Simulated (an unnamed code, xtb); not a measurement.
## A geometry optimisation of C2F2Si with r2SCAN-D4/def2-SVP

The starting geometry of this gas-phase singlet has its atoms placed at random.

```xyz
5

C    -0.2940   -0.5635   -1.8281
C     1.0657    0.3490   -1.6040
F     0.2686    1.5970   -0.5304
F     0.3239   -1.8546    0.7460
Si    1.0021   -0.2794    0.6353
```

Guess where an optimisation with r2SCAN-D4/def2-SVP ends from this start.

It ends as `FC#C[Si]F`. Distances that change by over a tenth: C1–C2 (1.65 → 1.23 Å). Contacts that close: C1–Si5 (2.80 → 1.85 Å), C2–F3 (1.83 → 1.27 Å).

The energy falls by 6.70 eV over 20 steps:

```
step  E − E(last) (eV)
   1             6.703
   3             4.019
   5             2.608
   7             1.909
   9             1.385
  12             0.423
  14             0.139
  16             0.002
  18             0.000
  20             0.000
```

Final geometry (Å):

```xyz
5

C     0.5874   -0.0389   -0.5925
C     0.2935    1.0019   -1.1743
F    -0.0346    2.0717   -1.7699
F     0.1009   -2.2846    0.7699
Si    1.4190   -1.5016    0.1856
```

From the same start GFN2-xTB reaches the same bonding as this run.

From so rough a start the end depends on the optimiser's path, so another program may land elsewhere. The end wasn't checked by frequencies. Run with the unnamed code, 100 s on 1 thread of AMD EPYC (Zen 3), on a shared host.
